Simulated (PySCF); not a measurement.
Al2(mu-F)2(Br)4 (Al₂Br₄F₂), SMILES [Br][Al]([Br])[F].[Br][Al]([Br])[F] (of the two monomers; the molecule is their bridged dimer), neutral, multiplicity 1.

Coordinates come from a B3LYP-D3(BJ)/def2-SVP optimisation. The isomer is the one that the SMILES or the coordinates give; other isomers of the formula were not compared.

All values below come from IEF-PCM-M06-2X/def2-SVP in PySCF.

The values are the electrostatic part of the solvation free energy, E(continuum) − E(gas) at the gas-phase geometry, in a cavity of scaled van der Waals radii (PySCF's table); cavitation and dispersion terms are not included. A continuum can't describe solvent molecules that bind to the metal. In vacuum the orbital gap is 9.64 eV. The dipole moment in vacuum is 0.00 D.

```
solvent                    ε  ΔG(elec) (kcal/mol)  dipole (D)  gap (eV)
---------------------  -----  -------------------  ----------  --------
water                  78.36                 -6.1        0.00      9.83
benzene                 2.27                 -2.5        0.00      9.72
N,N-dimethylformamide  37.22                 -5.9        0.00      9.82
```
